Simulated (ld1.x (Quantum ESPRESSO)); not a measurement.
## LDA (PZ) PAW dataset for aluminium (Al), non-relativistic all-electron reference.

The input file (ld1.x (Quantum ESPRESSO) 7.5):

```
&input
   title='Al', zed=13., rel=0, dft='PZ', iswitch=3,
   config='[Ne] 3s2 3p1 3d-2',
   nld=3, rlderiv=2.65, eminld=-3.0, emaxld=5.0, deld=0.02
 /
 &inputp
   pseudotype=3, lpaw=.true., tm=.true., lloc=-1, rcloc=2.00,
   nlcc=.true., new_core_ps=.true., rcore=0.90,
   which_augfun='PSQ', rmatch_augfun=1.60,
   file_pseudopw='Al.UPF', file_wfcaegen='ae.wfc', file_wfcncgen='nc.wfc', file_beta='beta', file_chi='chi', file_wfcusgen='us.wfc'
 /
5
3S  1  0   2.00   0.00  1.60  2.05  0.0
3S  1  0   0.00   0.25  1.60  2.05  0.0
3P  2  1   1.00   0.00  1.75  2.45  0.0
3P  2  1   0.00   1.40  1.75  2.45  0.0
3D  3  2  -2.00  -0.05  1.80  2.00  0.0
 &test
   configts(1)='3s2 3p1'
 /
```

Command:

```bash
ld1.x < Al.in > Al.out
```

Output (shortened: banner, matrices, multipoles, cross overlaps and the repeated all-electron block are left out):

```
Program LD1 v.7.5

     !!!!!!!!!!!!!!!!!!! WARNING !!!!!!!!!!!!!!!!!!!!!!!
     Message from routine ld1_readin:
     US requires at least two energies per channel 3D
     !!!!!!!!!!!!!!!!!!!!!!!!!!!!!!!!!!!!!!!!!!!!!!!!!!!
     --------------------------- All-electron run ----------------------------

     Al

     atomic number is 13.00
     dft =PZ   lsd =0 sic =0 latt =0  beta=0.20 tr2=1.0E-14
     Exchange-correlation= PZ
                           (   1   1   0   0   0   0   0)
     mesh =1135 r(mesh) = 100.48924 a.u. xmin = -7.00 dx = 0.01250
     1 Ry =  13.60569312 eV

     n l     nl                  e(Ry)          e(Ha)          e(eV)
     1 0     1S 1( 2.00)      -110.3120       -55.1560     -1500.8717
     2 0     2S 1( 2.00)        -7.8681        -3.9341      -107.0516
     2 1     2P 1( 6.00)        -5.1266        -2.5633       -69.7510
     3 0     3S 1( 2.00)        -0.5742        -0.2871        -7.8122
     3 1     3P 1( 1.00)        -0.2055        -0.1028        -2.7965

     final scf error:  5.8E-15 reached in  21 iterations

     Etot =    -482.618011 Ry,    -241.309006 Ha,   -6566.352557 eV

     Ekin =     481.327863 Ry,     240.663932 Ha,    6548.799196 eV
     Encl =   -1154.410176 Ry,    -577.205088 Ha,  -15706.550588 eV
     Eh   =     225.339071 Ry,     112.669535 Ha,    3065.894246 eV
     Exc  =     -34.874769 Ry,     -17.437385 Ha,    -474.495411 eV

     normalization and overlap integrals

     s(1S/1S) =  1.000000  <r> =   0.1210  <r2> =    0.0197  r(max) =   0.0789
     s(2S/2S) =  1.000000  <r> =   0.6310  <r2> =    0.4777  r(max) =   0.5016
     s(2P/2P) =  1.000000  <r> =   0.6051  <r2> =    0.4661  r(max) =   0.4264
     s(3S/3S) =  1.000000  <r> =   2.5388  <r2> =    7.5466  r(max) =   2.0597
     s(3P/3P) =  1.000000  <r> =   3.4362  <r2> =   14.2348  r(max) =   2.6447

     ------------------------ End of All-electron run ------------------------

     --------------------- Generating PAW atomic setup --------------------

      Generating local potential from pseudized AE potential:
      Matching radius rcloc =   2.0000

      Local pseudo, rcloc= 1.984 Estimated cut-off energy=     6.06 Ry

      Computing core charge for nlcc:

       r > 0.90 : true rho core
      Core charge pseudized with two Bessel functions
      Integrated core pseudo-charge :   7.13
      Wfc-us  3S rcutus= 2.034  Estimated cut-off energy=    10.68 Ry
      Wfc-us  3S rcutus= 2.034  Estimated cut-off energy=    12.12 Ry
      Wfc-us  3P rcutus= 2.423  Estimated cut-off energy=    12.60 Ry
      Wfc-us  3P rcutus= 2.423  Estimated cut-off energy=    17.38 Ry
      Wfc-us  3D rcutus= 1.984  Estimated cut-off energy=    26.41 Ry

     Required augmentation: PSQ   radius:    1.600000

     Q pseudized with Bessel functions
     Expected ecutrho=     148.6979 due to l1=  2   l2=  2

     Estimated PAW energy =  -37.223400 Ryd

     ------------------- End of pseudopotential generation -------------------

     Computing logarithmic derivative in   2.66131
     Computing logarithmic derivative in   2.66131
     Computing the partial wave expansion
     R is outside the sphere for l=    0 j= 0.00
     R is outside the sphere for l=    0 j= 0.00
     R is outside the sphere for l=    1 j= 0.00
     R is outside the sphere for l=    1 j= 0.00
     R is outside the sphere for l=    2 j= 0.00

     ---------------------- Testing the pseudopotential ----------------------

     Al

     atomic number is 13.00   valence charge is  3.00
     dft = SLA  PZ   NOGX NOGC   lsd =0 sic =0 latt =0  beta=0.20 tr2=1.0E-14
     mesh =1135 r(mesh) = 100.48924 xmin = -7.00 dx = 0.01250

     n l     nl             e AE (Ry)        e PS (Ry)    De AE-PS (Ry)
     1 0     3S   1( 2.00)       -0.57419       -0.57419        0.00000
     2 1     3P   1( 1.00)       -0.20554       -0.20554        0.00000

     eps = 6.8E-16  iter =  1

     Etot =    -482.618011 Ry,    -241.309006 Ha,   -6566.352557 eV
     Etotps =   -37.223400 Ry,     -18.611700 Ha,    -506.450160 eV

     Ekin =       5.805104 Ry,       2.902552 Ha,      78.982461 eV
     Encl =     -11.048756 Ry,      -5.524378 Ha,    -150.325984 eV
     Ehrt =       2.895022 Ry,       1.447511 Ha,      39.388775 eV
     Ecxc =     -34.874770 Ry,     -17.437385 Ha,    -474.495412 eV
     (Ecc =     -14.314243 Ry,      -7.157122 Ha,    -194.755201 eV)

     ---------------------- End of pseudopotential test ----------------------
```

Generation and configuration tests took about 2.5 s on one core of a shared server CPU.
